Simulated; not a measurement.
Question: Valence configurations of Rn II. All-electron calculation, scalar-relativistic Kohn-Sham, PBEsol, spin-polarised, spherical densities, point nucleus; open shells are filled with parallel spins first (spin-orbit coupling, left out, can overturn this in heavy ions). Program: a radial shooting solver on a logarithmic mesh with Libxc functionals. Order these by energy: [Xe] 4f13.5 5d10 6s2 6p5.5; [Xe] 4f14 5d10 6s1.5 6p5.5; [Xe] 4f14 5d9 6s2 6p6; [Xe] 4f14 5d9.5 6s2 6p5.5; [Hg] 6p5; [Xe] 4f13 5d10 6s2 6p6; [Xe] 4f14 5d10 6s1 6p6.

Answer: From the lowest, in eV above it: [Hg] 6p5 0.000; [Xe] 4f14 5d10 6s1.5 6p5.5 7.474; [Xe] 4f14 5d10 6s1 6p6 14.984; [Xe] 4f14 5d9.5 6s2 6p5.5 20.324; [Xe] 4f14 5d9 6s2 6p6 41.414; [Xe] 4f13.5 5d10 6s2 6p5.5 107.72; [Xe] 4f13 5d10 6s2 6p6 220.47. NIST lists [Hg] 6p5 as the ground configuration; this level of theory agrees among the configurations tried. The energies are those of spherical high-spin densities, not of single terms.

Run times: 7 timed runs behind this needed 0.34 to 0.36 s of wall time each (median 0.34 s), on one thread (processor not recorded).
